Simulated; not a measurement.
Q: These are the eigenvalues of the occupied orbitals of an atom or ion with whole-number occupations (hartree). All-electron calculation, Dirac Kohn-Sham, PBE, spin-unpolarised, spherical densities, finite nucleus; Fermi nuclear charge, rms radius of each element as measured or else 0.836 A^(1/3) + 0.57 fm. Program: a radial shooting solver on a logarithmic mesh with Libxc functionals.

| orbital | eigenvalue |
|---|---|
| 1s1/2 | -7566.349 |
| 2s1/2 | -1558.068 |
| 2p1/2 | -1523.446 |
| 2p3/2 | -1058.626 |
| 3s1/2 | -420.1740 |
| 3p1/2 | -402.1257 |
| 3p3/2 | -289.2159 |
| 3d3/2 | -259.8921 |
| 3d5/2 | -241.3028 |
| 4s1/2 | -121.7090 |
| 4p1/2 | -112.6119 |
| 4p3/2 | -80.15779 |
| 4d3/2 | -65.80519 |
| 4d5/2 | -60.72788 |
| 4f5/2 | -41.93362 |
| 4f7/2 | -40.42664 |
| 5s1/2 | -32.47586 |
| 5p1/2 | -28.31265 |
| 5p3/2 | -18.84418 |
| 5d3/2 | -12.72809 |
| 5d5/2 | -11.41433 |
| 6s1/2 | -6.33317 |
| 6p1/2 | -4.76597 |
| 5f5/2 | -4.13611 |
| 5f7/2 | -3.84451 |
| 6p3/2 | -2.65655 |
| 6d3/2 | -0.82739 |
| 6d5/2 | -0.64796 |
| 7s1/2 | -0.61358 |
| 7p1/2 | -0.27046 |
| 7p3/2 | -0.09420 |

Which element is it, and in what charge state? The configuration may be excited. Open shells, if any, fill j = l - 1/2 first.

A: Z = 115, moscovium, charge 0: Mc in [Rn] 5f14 6d10 7s2 7p3. The list shows which subshells hold electrons but not how many an open one holds; the 1s level, -7566.3 hartree, gives Z - s = 123.0 by -(Z - s)^2/2, which with screening and relativity narrows Z to a few neighbours, and the depths of the outer levels then fix element, charge and occupations together.

Run time: the calculation behind this took 0.3 s of wall time on one thread (processor not recorded).
